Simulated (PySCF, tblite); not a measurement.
Isomers of C3H9PSi. All values are computed: GFN2-xTB (tblite) harmonic vibrations without scaling, gas phase. This tight-binding method is rough: wavenumbers can miss measured ones by several per cent, in bad cases by 10 to 20. Modes of hydrogen on phosphorus and silicon can be 10 to 20 % off. One conformer each.

Electronic energies: PBE0/pcSseg-1 single points on the GFN2-xTB geometries (PySCF, gas phase).

```csv
SMILES,"electronic energy, lowest = 0 (kcal/mol)"
C=CP(C)[SiH3],6.5
C[Si]1(P)CC1,0.0
[SiH3]C1CPC1,10.4
```

How do GFN2-xTB zero-point energies change the relative energies?

```
       SMILES  ZPE (kcal/mol)  of it from modes above 1550 cm⁻¹  electronic (kcal/mol)  with ZPE, lowest = 0 (kcal/mol)  lowest mode (cm⁻¹)  rings
 C[Si]1(P)CC1            67.7                              37.3                    0.0                              0.0                  56      1
C=CP(C)[SiH3]            64.7                              38.1                    6.5                              3.5                  84      0
 [SiH3]C1CPC1            65.6                              34.1                   10.4                              8.3                  98      1
```

The zero-point energies span 3.0 kcal/mol, from `C=CP(C)[SiH3]` to `C[Si]1(P)CC1`. The order is unchanged.

And how do the electronic energies of GFN2-xTB itself compare?

`C[Si]1(P)CC1` 29.5; `C=CP(C)[SiH3]` 8.2; `[SiH3]C1CPC1` 0.0 kcal/mol, lowest = 0. Against the energies above, taken from the same isomer `C[Si]1(P)CC1`, the largest difference is 39.9 kcal/mol.

Wall time of the runs with 14 atoms in the input, where recorded: PBE0/pcSseg-1 NMR shielding in PySCF (3 runs), 10 to 65 s each. They ran on one thread of Arm Neoverse V2 (where recorded). Each time covers all that its run computed. Some hosts were shared, so the times are rough.
